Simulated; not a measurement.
Results of a calculation; reference values are marked as such.
All-electron atom: Ba V in [Kr] 4d10 5s2 5p4 (the NIST ground configuration).

Level of theory: Dirac Kohn-Sham, LDA (Slater exchange, VWN5 correlation), spin-unpolarised, spherical densities, finite nucleus; open shells fill j = l - 1/2 first; Fermi nuclear charge, rms radius 4.8378 fm (a radial shooting solver on a logarithmic mesh with Libxc functionals).

Energy parts (hartree):
total: -8129.1173
kinetic: 8675.3545
electron-nucleus: -19700.4032
Hartree: 3086.5825
exchange-correlation: -190.6512

Orbitals (lengths in bohr, moments of r in powers of bohr):
| orbital | occ. | eigenvalue (hartree) | <1/r> | <r> |
|---|---|---|---|---|
| 1s1/2 | 2 | -1368.078 | 60.64 | 0.02560 |
| 2s1/2 | 2 | -217.4462 | 14.24 | 0.1094 |
| 2p1/2 | 2 | -205.0240 | 14.23 | 0.09197 |
| 2p3/2 | 4 | -191.0133 | 12.99 | 0.09796 |
| 3s1/2 | 2 | -47.04463 | 5.113 | 0.2920 |
| 3p1/2 | 2 | -41.81738 | 5.029 | 0.2818 |
| 3p3/2 | 4 | -39.11025 | 4.720 | 0.2937 |
| 3d3/2 | 4 | -29.89952 | 4.584 | 0.2645 |
| 3d5/2 | 6 | -29.32172 | 4.505 | 0.2683 |
| 4s1/2 | 2 | -10.38545 | 2.107 | 0.6737 |
| 4p1/2 | 2 | -8.48315 | 2.003 | 0.6962 |
| 4p3/2 | 4 | -7.91285 | 1.901 | 0.7237 |
| 4d3/2 | 4 | -4.79694 | 1.677 | 0.7920 |
| 4d5/2 | 6 | -4.69967 | 1.652 | 0.8019 |
| 4f5/2 | 0 | -1.31815 | 1.096 | 1.191 |
| 4f7/2 | 0 | -1.30976 | 1.088 | 1.200 |
| 5s1/2 | 2 | -2.58609 | 0.8457 | 1.573 |
| 5p1/2 | 2 | -2.05200 | 0.7599 | 1.733 |
| 5p3/2 | 2 | -1.95872 | 0.7283 | 1.796 |
| 5d3/2 | 0 | -1.20679 | 0.5636 | 2.286 |
| 5d5/2 | 0 | -1.19486 | 0.5579 | 2.307 |
| 6s1/2 | 0 | -1.01357 | 0.4061 | 3.238 |
| 6p1/2 | 0 | -0.84176 | 0.3650 | 3.611 |
| 6p3/2 | 0 | -0.81612 | 0.3542 | 3.712 |

The highest occupied level is 5p3/2 at -53.300 eV. The density falls to 0.001 e/bohr^3 at r = 3.38 bohr.

Run on one thread of a shared host, so times are rough (Intel(R) Xeon(R) Platinum 8259CL CPU @ 2.50GHz): 0.21 s of CPU time, 0.21 s wall, 14 iterations on 2228 mesh points.
